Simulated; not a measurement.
Ac23+, 66 electrons, occupied as [Kr] 4d10 4f14 5s2 5p4. Calculated with a radial shooting solver on a logarithmic mesh with Libxc functionals: Dirac Kohn-Sham, exchange-only PBE, spin-unpolarised, spherical densities, finite nucleus; open shells fill j = l - 1/2 first; Fermi nuclear charge, rms radius 5.6697 fm.

Unscreened Slater integrals over Kohn-Sham orbitals (eV). Large and small components are both included.

integral          value
F0(5p3/2,5p3/2)  32.653
F2(5p3/2,5p3/2)  17.643
F0(5p3/2,5p1/2)  33.860
G2(5p3/2,5p1/2)  17.492
F0(5p3/2,5s1/2)  34.267
G1(5p3/2,5s1/2)  22.369
F0(5p3/2,4f7/2)  39.928
F2(5p3/2,4f7/2)  12.992
G2(5p3/2,4f7/2)  4.0221
G4(5p3/2,4f7/2)  3.7484
F0(5p1/2,5p1/2)  35.306
F0(5p1/2,5s1/2)  35.789
G1(5p1/2,5s1/2)  24.794
F0(5p1/2,4f7/2)  42.549
G4(5p1/2,4f7/2)  4.6463
F0(5s1/2,5s1/2)  36.302
F0(5s1/2,4f7/2)  43.459
G3(5s1/2,4f7/2)  5.2529
F0(4f7/2,4f7/2)  66.486
F2(4f7/2,4f7/2)  34.348
F4(4f7/2,4f7/2)  22.191
F6(4f7/2,4f7/2)  16.162

Run time: the calculation behind this took 0.12 s on one thread (processor not recorded).
